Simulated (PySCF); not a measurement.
Static response to an electric field

Species: C4H5ClN2Si.
Cartesian coordinates in Å at the GFN2-xTB level; atoms count from 1:
```
atom  x, y, z in Å
Si1    2.3447   -0.1431    0.3468
C2     0.4773   -0.0428    0.0480
C3    -0.1476   -0.4374   -1.1324
N4    -1.4551   -0.3452   -1.3085
C5    -2.1623    0.1419   -0.3075
Cl6   -3.8605    0.2625   -0.5381
C7    -1.5668    0.5417    0.8872
N8    -0.2627    0.4446    1.0456
H9     2.9955    0.7705   -0.5951
H10    2.5984    0.2267    1.7321
H11    2.7620   -1.5168    0.0557
H12    0.4128   -0.8410   -1.9642
H13   -2.1402    0.9389    1.7127
```

Level: PBE0/def2-SVPD (PySCF), static field, nuclei fixed, core orbitals frozen in the response. The polarisability tensor in these axes (au):

```
x   149.17  -8.04   5.21
y    -8.04  69.68   8.49
z     5.21   8.49  88.21
```

Problem. Give the principal values, the mean and the anisotropy Δα = √{½[(α1 − α2)² + (α2 − α3)² + (α1 − α3)²]}.

Solution. Principal values 65.33, 91.45 and 150.29 au; mean 102.35 au = 15.17 Å³ = 16.88 × 10⁻⁴⁰ C²·m²/J; Δα = 75.37 au (74 % of the mean).

Problem. What is the dipole moment, and where does it point?

Solution. (1.37, -0.05, 0.30) D, 1.40 D in size, pointing from the negative to the positive side. Measured along this direction, the outermost atoms are Cl6 at the negative end and H10 at the positive end.

Problem. Sum over states: ᾱ = Σ f/ω², ω in Eh. What share falls to these 8 lowest TDDFT singlets (eV, f)? 3.93, 0.0046; 4.42, 0.0001; 5.07, 0.1449; 5.54, 0.0001; 5.81, 0.2788; 6.13, 0.0001; 6.41, 0.0000; 6.76, 0.0062.

Solution. They add up to 10.62 au, 10.4 % of the 102.35 au; the largest single term is 6.12 au, from the state at 5.81 eV. Terms in order: 0.22, 0.00, 4.18, 0.00, 6.12, 0.00, 0.00, 0.10 au. Higher excitations give the rest. The strengths listed sum to 0.435.

Problem. Along which axes do the principal values lie, and how far do the nuclei extend along each?

Solution. Largest value along (0.99, -0.09, 0.07), where the nuclei span 6.78 Å; middle along (-0.03, 0.37, 0.93), 4.15 Å; least along (0.11, 0.92, -0.37), 2.38 Å. The response follows the extents in order.

Problem. In a dilute gas of rigid molecules at 500 K, how does the orientational term μ²/3kT compare with the electronic polarisability?

Solution. In Gaussian units μ²/3kT = 9.51 Å³ against 15.17 Å³, a ratio of 0.63; the Debye molar polarisation (4π/3)N_A(α + μ²/3kT) is 62.3 cm³/mol, leaving out the vibrational part.

Problem. What molar refraction does this α imply?

Solution. Lorentz–Lorenz: R = (4π/3)N_A α = 2.5225 cm³/(mol·Å³) × 15.17 Å³ = 38.3 cm³/mol, in the limit of long wavelengths.

Isolated species at its GFN2-xTB geometry, gas phase.

The run behind these numbers computed excited states as well. The run took 83 s wall on an Intel Xeon at 2.50 GHz with one thread, shared host with 64 logical CPUs at a one-minute load of 54, and the process peaked at 0.84 GiB of memory.
